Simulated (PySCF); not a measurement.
Isomers of C3H13N2Si2 (doublet state), one GFN2-xTB conformer each. Single-point energies are computed at B3LYP/pcH-1 (PySCF, gas phase, no added dispersion term), electronic only. GFN2-xTB treats the open shell by occupation alone, and not every SCF solution was tested for stability.

Question: Rank them by B3LYP/pcH-1 energy, lowest first (kcal/mol).
A. `[CH3:1][NH:2][SiH:3][CH2:4][CH2:5][SiH2:6][NH2:7]` (doublet state) with C1–N2–Si3–C4 -56°, N2–Si3–C4–C5 -164°, Si3–C4–C5–Si6 -71°, C4–C5–Si6–N7 66°, C5–Si6–N7–H -177° and 43°
B. `[CH3:1][NH:2][SiH2:3][CH:4][CH2:5][SiH2:6][NH2:7]` (doublet state) with C1–N2–Si3–C4 174°, N2–Si3–C4–C5 -84°, Si3–C4–C5–Si6 91°, C4–C5–Si6–N7 -67°, C5–Si6–N7–H 179° and 37°
C. `[CH3:1][N:2][SiH2:3][CH2:4][CH2:5][SiH2:6][NH2:7]` (doublet state) with C1–N2–Si3–C4 -103°, N2–Si3–C4–C5 -168°, Si3–C4–C5–Si6 -179°, C4–C5–Si6–N7 -174°, C5–Si6–N7–H 177° and -44°
D. `[CH3:1][NH:2][SiH2:3][CH2:4][CH2:5][SiH:6][NH2:7]` (doublet state) with C1–N2–Si3–C4 -178°, N2–Si3–C4–C5 44°, Si3–C4–C5–Si6 53°, C4–C5–Si6–N7 165°, C5–Si6–N7–H -172° and 49°

Answer: A (0.0), B (1.3), D (1.3), C (16.1).

Neighbours under 5.0 kcal/mol apart (CN[SiH]CC[SiH2]N and CN[SiH2][CH]C[SiH2]N; CN[SiH2][CH]C[SiH2]N and CN[SiH2]CC[SiH]N) can change places with a better method, another conformer or zero-point energy. GFN2-xTB itself gives, in the same order: 1.0, 0.5, 0.0, 1.7. GFN2-xTB puts CN[SiH2]CC[SiH]N lowest instead; measured from each level's own lowest isomer, the values differ by up to 14.4 kcal/mol (C[N][SiH2]CC[SiH2]N: 1.7 against 16.1).

Question: As an exercise, what shares would exp(−E/RT) give at 1000 K from these electronic energies alone (no entropy, no degeneracies)?

Answer: RT = 1.987 kcal/mol: CN[SiH]CC[SiH2]N 48.8 %, CN[SiH2][CH]C[SiH2]N 26.0 %, CN[SiH2]CC[SiH]N 25.1 %, C[N][SiH2]CC[SiH2]N under 0.1 %.

Run times: 4 timed runs behind this (inputs of 20 atoms) needed 2 to 3.2 min of wall time each, on one thread of Arm Neoverse N1 or Arm Neoverse V2. The hosts were shared with other jobs, which can slow a run.
